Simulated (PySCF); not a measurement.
Isomers of C4H11NOSi2, mass 145.038 u with the commonest isotopes. Computed with PBE0/pcSseg-1 in PySCF (dipole) on a GFN2-xTB geometry, gas phase. One conformer each, none proved a minimum here; rigid rotors.

Question: Order these by rotational constant B, smallest first.
A. `[CH3:1][Si@H:2]1[CH2:3][Si@H:4]([NH:5][CH:6]=[O:7])[CH2:8]1` with C3–Si4–N5–C6 -171°, Si4–N5–C6–O7 0°
B. `[CH3:1][CH2:2][CH2:3][O:4][Si@@H:5]([SiH3:6])[C:7]#[N:8]` with C1–C2–C3–O4 179°, C2–C3–O4–Si5 178°, C3–O4–Si5–Si6 -175°
C. `[CH2:1]=[CH:2][Si@H:3]([OH:4])[SiH2:5][CH2:6][N:7]=[CH2:8]` with C1–C2–Si3–O4 11°, C2–Si3–O4–H -135°, C2–Si3–Si5–C6 110°, Si3–Si5–C6–N7 44°, Si5–C6–N7–C8 111°
D. `[CH3:1][C:2](=[O:3])[Si@@H:4]1[CH2:5][CH2:6][SiH2:7][NH:8]1` with C1–C2–Si4–C5 53°, C2–Si4–C5–C6 -148°, Si4–C5–C6–Si7 38°, C5–C6–Si7–N8 -25°, C6–Si7–N8–Si4 2°
E. `C1C(N([SiH3])[SiH3])=COC1`

Answer: B (701.3 MHz), A (745.8 MHz), C (820.7 MHz), D (843.8 MHz), E (1030 MHz).

Question: Order these by radius of gyration √(Σ m r²/M), largest first.
A. `[CH3:1][C:2](=[O:3])[Si@@H:4]1[CH2:5][CH2:6][SiH2:7][NH:8]1` with C1–C2–Si4–C5 53°, C2–Si4–C5–C6 -148°, Si4–C5–C6–Si7 38°, C5–C6–Si7–N8 -25°, C6–Si7–N8–Si4 2°
B. `[CH3:1][CH2:2][CH2:3][O:4][Si@@H:5]([SiH3:6])[C:7]#[N:8]` with C1–C2–C3–O4 179°, C2–C3–O4–Si5 178°, C3–O4–Si5–Si6 -175°
C. `[CH2:1]=[CH:2][Si@H:3]([OH:4])[SiH2:5][CH2:6][N:7]=[CH2:8]` with C1–C2–Si3–O4 11°, C2–Si3–O4–H -135°, C2–Si3–Si5–C6 110°, Si3–Si5–C6–N7 44°, Si5–C6–N7–C8 111°

Answer: B (2.580 Å), C (2.295 Å), A (2.205 Å).

Question: Order these by rotational constant A, largest first.
A. `[CH2:1]=[CH:2][Si@H:3]([OH:4])[SiH2:5][CH2:6][N:7]=[CH2:8]` with C1–C2–Si3–O4 11°, C2–Si3–O4–H -135°, C2–Si3–Si5–C6 110°, Si3–Si5–C6–N7 44°, Si5–C6–N7–C8 111°
B. `[CH3:1][CH2:2][CH2:3][O:4][Si@@H:5]([SiH3:6])[C:7]#[N:8]` with C1–C2–C3–O4 179°, C2–C3–O4–Si5 178°, C3–O4–Si5–Si6 -175°
C. `[CH3:1][C:2](=[O:3])[Si@@H:4]1[CH2:5][CH2:6][SiH2:7][NH:8]1` with C1–C2–Si4–C5 53°, C2–Si4–C5–C6 -148°, Si4–C5–C6–Si7 38°, C5–C6–Si7–N8 -25°, C6–Si7–N8–Si4 2°
D. `[SiH3]N([SiH3])C1=COCC1`
E. `[CH3:1][Si@H:2]1[CH2:3][Si@H:4]([NH:5][CH:6]=[O:7])[CH2:8]1` with C3–Si4–N5–C6 -171°, Si4–N5–C6–O7 0°

Answer: E (3778 MHz), C (2839 MHz), A (2417 MHz), D (2220 MHz), B (1816 MHz).

```tsv
SMILES	point group	Ia (u·Å²)	Ib (u·Å²)	Ic (u·Å²)	κ	μa (D)	μb (D)	μc (D)
C=C[Si@H](O)[SiH2]CN=C	C1	209.12	615.81	703.09	-0.88	2.49	1.18	0.73
CCCO[Si@@H]([SiH3])C#N	C1	278.27	720.66	931.35	-0.75	1.75	2.82	1.27
C[Si@H]1C[Si@H](NC=O)C1	C1	133.75	677.63	727.42	-0.97	1.31	2.57	1.31
CC(=O)[Si@@H]1CC[SiH2]N1	C1	178.03	598.93	634.01	-0.95	2.33	0.45	1.57
[SiH3]N([SiH3])C1=COCC1	C1	227.60	490.44	684.92	-0.61	0.73	1.26	0.44
```

Time and hardware: 5 timed runs behind this (PBE0/pcSseg-1 NMR shielding; inputs of 19 atoms) took 38 to 70 s of wall time each (median 44 s), on one thread of various Arm Neoverse and Intel Xeon processors. The hosts were shared with other jobs, which can slow a run.
